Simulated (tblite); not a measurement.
C$_{7}$H$_{8}$CuN (SMILES C[N+]#[C-]->[Cu+].c1cc[cH-]c1), singlet, at a GFN2-xTB geometry (such geometries of metal compounds can be far from the true shape); GFN1-xTB (tblite).

tblite was given this input:
```
$ tblite run mol.xyz --method gfn1 --charge 0 --spin 0 --spin-polarized --json tblite.json --no-restart

# file mol.xyz
17

Cu    -0.04591157    -0.02164383    -0.08033820
C     -1.98475560    -0.60624780    -0.83901674
C     -1.02667982    -1.56406501    -1.23263047
C     -0.07162087    -0.91704038    -2.04507496
C     -0.43976813     0.44077918    -2.15340295
C     -1.62211236     0.63262219    -1.40796701
H     -2.87838861    -0.80304228    -0.27009064
H     -1.06258641    -2.61927909    -1.01761662
H      0.74733409    -1.39278318    -2.55886988
H      0.04986338     1.18160375    -2.76368016
H     -2.19097723     1.54581400    -1.34911732
C      2.29190862     0.90625467     3.44989562
N      1.54456719     0.60827965     2.31639910
C      0.91829178     0.35845251     1.36723857
H      2.21469806     1.97315200     3.66659599
H      3.33724214     0.64524876     3.27574370
H      1.91069842     0.33446760     4.29779692
```

The log (banner, timings and long lists left out):

```
xTB calculator
 | screened Coulomb repulsion
 | Coulomb electrostatics
 |  * isotropic Klopman-Ohno-Mataga-Nishimoto electrostatics
 |  * onsite third-order electrostatics
 | DFT-D3(BJ) dispersion correction
 | Interactions (1)
 | [1] spin polarization

halogen bonding energy    0.0000000000000E+00 Eh
repulsion energy          4.0566034479073E-01 Eh
dispersion energy        -6.9115804050344E-03 Eh
interaction energy        0.0000000000000E+00 Eh
number of electrons       5.2000000000000E+01 e
integral cutoff           3.2615407794351E+01 bohr

------------------------------------------------------------
  cycle        total energy    energy error   density error
------------------------------------------------------------
      1     -26.67627188773  -2.7075021E+01   4.9373664E-01
      2     -26.70000480952  -2.3732922E-02   2.9555856E-01
      3     -26.69427132950   5.7334800E-03   4.2021213E-02
      4     -26.70226579409  -7.9944646E-03   6.4356418E-03
      5     -26.70243967676  -1.7388267E-04   1.2094563E-03
      6     -26.70244418315  -4.5063857E-06   5.4446927E-04
      7     -26.70244513247  -9.4932208E-07   5.9514025E-05
      8     -26.70244517421  -4.1741036E-08   7.4820426E-06
------------------------------------------------------------

electronic energy        -2.7101193938595E+01 Eh
total energy             -2.6702445174209E+01 Eh

Post processing:
 | Mayer-Wiberg bond orders

[Info] JSON dump of results written to 'tblite.json'
```
